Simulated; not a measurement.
The table gives one normalised radial function P(r) = r R(r) of Es+ in [Rn] 5f11 7s1 (r in bohr). Method: scalar-relativistic Kohn-Sham, SCAN, spin-unpolarised, spherical densities, finite nucleus; meta-GGA in the generalised Kohn-Sham scheme; Fermi nuclear charge, rms radius 5.85 fm (estimated from 0.836 A^(1/3) + 0.57 fm); computed with a radial shooting solver on a logarithmic mesh with Libxc functionals.

r              P
0.002498   0.2958
0.003413   0.3205
0.0047     0.3252
0.006472   0.2936
0.008913   0.2074
0.01218    0.0585
0.01677   -0.1533
0.02309   -0.3720
0.0318    -0.4814
0.04344   -0.3412
0.05983    0.1012
0.08239    0.5891
0.1135     0.5739
0.155     -0.1735
0.2135    -0.9285
0.294     -0.4815
0.4048     0.9251
0.5531     1.6146
0.7616     1.0847
1.049      0.3414
1.444      0.0491
1.973      0.0030
2.718      0.0001
3.742      0.0000
5.154      0.0000
7.041      0.0000
9.696      0.0000

Which n and l does it have? It may be an empty orbital.

Answer. n = 5, l = 0: the number of nodes gives n - l - 1 = 4, the rise at small r (about r^(l+1), flatter next to the nucleus through relativity) gives l, and the extent must fit the shell. The curve is that of 5s. 5s: eigenvalue -430.10 eV, 4 radial nodes at r = 0.0134, 0.0563, 0.146, 0.331 bohr, <r> = 0.579 bohr, 90 % of the charge inside 0.814 bohr.

Time and hardware: the calculation behind this took 0.54 s on one thread (processor not recorded).
